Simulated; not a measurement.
`[CH3][AlH][O][SiH2]O` + `[SiH3]C1=NC1` → `O[SiH2]C1=NC1` + `[CH3][AlH][O][SiH3]`  (redistribution)

Gas-phase electronic energies from the program, PBE0-D4/def2-TZVP geometries. CCSD(T)/CBS is the MP2 limit (def2-TZVPP, def2-QZVPP) plus CCSD(T) − MP2 in def2-TZVPP, frozen cores. One conformer a species, not always the lowest.

`[CH3][AlH][O][SiH2]O`:

```xyz
12

C     1.853    0.627   -1.743
Al    1.180   -0.400   -0.240
O    -0.316   -0.008    0.440
Si   -1.795    0.144    1.073
O    -2.425   -1.291    1.564
H     1.080    1.245   -2.205
H     2.660    1.294   -1.420
H     2.279   -0.025   -2.512
H     1.969   -1.596    0.435
H    -2.744    0.634    0.048
H    -1.702    1.082    2.224
H    -2.039   -1.707    2.335
```

`[SiH3]C1=NC1`:

```xyz
9

Si    1.206   -0.884   -0.290
C    -0.097    0.317    0.273
N    -0.289    1.235    1.107
C    -1.434    0.900    0.191
H     0.660   -2.254   -0.125
H     1.471   -0.624   -1.726
H     2.435   -0.703    0.517
H    -2.282    0.388    0.637
H    -1.668    1.625   -0.583
```

`O[SiH2]C1=NC1`:

Cartesian coordinates in Å:
```
O -2.104 1.225 -0.120
Si -0.587 0.985 -0.686
C 0.286 -0.333 0.294
N 0.057 -1.180 1.195
C 1.443 -1.165 0.619
H -2.634 0.458 0.105
H 0.147 2.260 -0.543
H -0.555 0.522 -2.098
H 2.232 -0.773 1.255
H 1.717 -1.998 -0.021
```

`[CH3][AlH][O][SiH3]`:

Cartesian coordinates in Å:
```
C 0.636 -1.197 1.744
Al -0.794 -0.159 0.938
O -0.566 0.543 -0.581
Si -0.075 1.116 -2.015
H 1.618 -0.937 1.340
H 0.482 -2.266 1.557
H 0.664 -1.070 2.830
H -2.207 0.072 1.609
H -0.734 0.366 -3.118
H 1.400 0.975 -2.165
H -0.424 2.557 -2.140
```

```
         level  ΔE (eV)
 MP2/CBS(def2)     0.20
CCSD/CBS(def2)     0.21
```

(1) What does CCSD(T)/CBS give? (An estimate is asked.)

Largest T1 diagnostic among the species: 0.012.

## Answers

(1) The calculation gave: +0.21 eV. The listed levels differ from it by -0.01, 0.00 eV.

CCSD(T)/CBS has its own doubt, a few kJ/mol and more with outer-core shells, so smaller differences from it don't rank the levels.

Wall times of runs on species here (9 to 12 atoms): PBE0-D4/def2-TZVPP single point (4 runs), 1.7 to 6 s each; MP2/def2-QZVPP single point (4 runs), 14 to 31 s each; PBE0-D4/def2-TZVP relaxation (4 runs), 11 s to 2.5 min each; CCSD(T)/def2-TZVPP single point (4 runs), 21 s to 2.8 min each; PBE0-D4/def2-TZVP vibrational analysis (3 runs), 68 s to 3.6 min each. They ran on 2 to 4 threads of various Arm Neoverse and Intel Xeon processors (where recorded). Some hosts were shared, so the times are rough. The program was a development build.
